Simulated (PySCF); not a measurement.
Compound: ZrCp2Cl2, C₁₀H₁₀Cl₂Zr (singlet state).
Cartesian coordinates in Å at the PBE0-D3(BJ)/def2-SVP level; atoms count from 1:
```xyz
23
C10H10Cl2Zr angstrom
Zr     0.681   -0.035   -0.001
C     -1.337    0.230    1.470
C     -0.412    1.216    1.878
C      0.702    0.556    2.463
C      0.472   -0.830    2.396
C     -0.778   -1.041    1.759
H     -2.308    0.412    1.014
H     -0.530    2.294    1.771
H      1.595    1.042    2.852
H      1.157   -1.609    2.725
H     -1.238   -2.008    1.557
C     -1.205   -0.610   -1.534
C     -0.057   -1.184   -2.121
C      0.805   -0.133   -2.521
C      0.174    1.093   -2.210
C     -1.059    0.806   -1.583
H     -2.060   -1.154   -1.135
H      0.152   -2.248   -2.214
H      1.791   -0.251   -2.966
H      0.590    2.084   -2.378
H     -1.782    1.541   -1.232
Cl     2.313    1.742   -0.007
Cl     2.193   -1.923   -0.004
```

Level of theory: PBE0-D3(BJ)/def2-SVP geometry optimisation, gas phase, def2 core potentials past Kr in PySCF 2.14.0.

(1) Which atoms are bound to Zr1, and at what distances?

(2) List the angles at Zr1, the widest 15.

(3) Describe the arrangement about Zr1 in numbers.

(4) What are the other bond lengths?

(5) Give some angles away from the centre.

(6) What are the rotational constants (commonest isotopes, rigid rotor)?

## Answers

(1) 12 atoms: Cl22 2.412 Å, Cl23 2.419 Å, C16 2.497 Å, C6 2.498 Å, C12 2.498 Å, C3 2.509 Å, C2 2.511 Å, C13 2.522 Å, C14 2.525 Å, C15 2.531 Å, C4 2.534 Å, C5 2.535 Å. The nearest atom not counted as bound is H11, at 3.16 Å (others tie with it).

(2) 
```csv
angle,degrees,distance of the outer atoms (Å)
C4–Zr1–C14,168.3,5.03
C5–Zr1–C15,161.6,5.00
C5–Zr1–C14,159.3,4.98
C4–Zr1–C13,157.8,4.96
C3–Zr1–C14,142.1,4.76
C4–Zr1–C15,138.3,4.73
C3–Zr1–C13,136.8,4.68
C6–Zr1–C14,135.7,4.65
C16–Zr1–Cl23,134.2,4.53
C6–Zr1–Cl22,133.9,4.52
C12–Zr1–Cl22,132.8,4.50
C6–Zr1–C15,132.6,4.61
C3–Zr1–Cl23,131.5,4.49
C4–Zr1–C12,131.1,4.58
C5–Zr1–C16,130.4,4.57
```

(3) Angles from 32.2° to 168.3°. Some of the bound atoms are bonded to each other. The Zr–C distances aren't all alike: 2.497 to 2.535 Å.

(4) C2–C3 and 4 like bonds 1.411 Å; C2–C6 and 4 like bonds 1.420 Å. (A selection.)

(5) Zr1–C2–C3 73.6°, C3–C2–C6 108.0°, Zr1–C3–C4 74.6°, Zr1–C5–C6 72.2°.

(6) A = 692.6, B = 569.5, C = 549.1 MHz: an asymmetric top.

Point group: near Cs, missed by 0.40 Å at most; the miss may be what the optimiser left on a soft mode. Charge 0, singlet. No PBE0-D3(BJ)/def2-SVP frequencies stand behind this structure, so it isn't proved a minimum.

The PBE0-D3(BJ)/def2-SVP geometry optimisation behind this (23 atoms in its input) took 7 min on 2 threads of Intel Xeon Platinum 8375C, with a peak memory of 1.8 GiB. The host was shared with other jobs, which can slow a run.
